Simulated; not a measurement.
Basis sets compared for Co(methallyl)(CO)3 (C7H7CoO3). Charge 0, multiplicity 1. Geometry PBE-D4/def2-SVP. The program on 2 threads of AMD EPYC 7R13 on a shared host and a share (18 GiB) of an NVIDIA H100 80GB HBM3; times are rough, and most runs start from earlier orbitals.

```xyz
18

Co    0.356   -0.605   -0.701
C    -0.865   -0.855    0.982
C    -0.638    0.519    0.652
C     0.127    1.463    1.543
C    -1.116    0.884   -0.646
H    -1.776   -1.364    0.633
H    -0.428   -1.263    1.908
H    -0.576    1.996    2.221
H     0.858    0.925    2.178
H     0.670    2.229    0.956
H    -2.035    0.428   -1.045
H    -0.884    1.887   -1.040
C     1.382    0.448   -1.680
O     2.039    1.142   -2.338
C    -0.420   -1.779   -1.829
O    -0.866   -2.547   -2.575
C     1.664   -1.463    0.119
O     2.509   -2.045    0.661
```

The restricted singlet is unstable towards broken spin symmetry in Hartree–Fock (as tested in another run); at PBE-D4/def2-SVP, PBE-D4/def2-TZVP, PBE0-D4/def2-SVP, PBE0-D4/def2-TZVP this wasn't settled.

Binding counts from free atoms (Co quartet, C triplet, H doublet, O triplet) in the same basis, without a counterpoise term.

| level | functions | energy (Eh) | HOMO (eV) | LUMO (eV) | binding per atom (eV) | wall time |
| --- | --- | --- | --- | --- | --- | --- |
| PBE-D4/def2-SVP | 206 | -1878.1754 | -5.29 | -2.16 | 5.17 | 5.5 s |
| PBE0-D4/def2-SVP | 206 | -1878.1107 | -6.53 | -0.86 | 4.86 | 9.5 s |

(1) Estimate the rows for PBE-D4/def2-TZVP, PBE0-D4/def2-TZVP (with forces).

## Answers

(1) 
```json
{"level": "PBE-D4/def2-TZVP", "functions": "397", "energy (Eh)": "-1878.9322", "HOMO (eV)": "-5.47", "LUMO (eV)": "-2.36", "binding per atom (eV)": "5.06", "wall time": "12 s"}
{"level": "PBE0-D4/def2-TZVP (with forces)", "functions": "397", "energy (Eh)": "-1878.8603", "HOMO (eV)": "-6.65", "LUMO (eV)": "-1.04", "binding per atom (eV)": "4.79", "wall time": "10 s"}
```
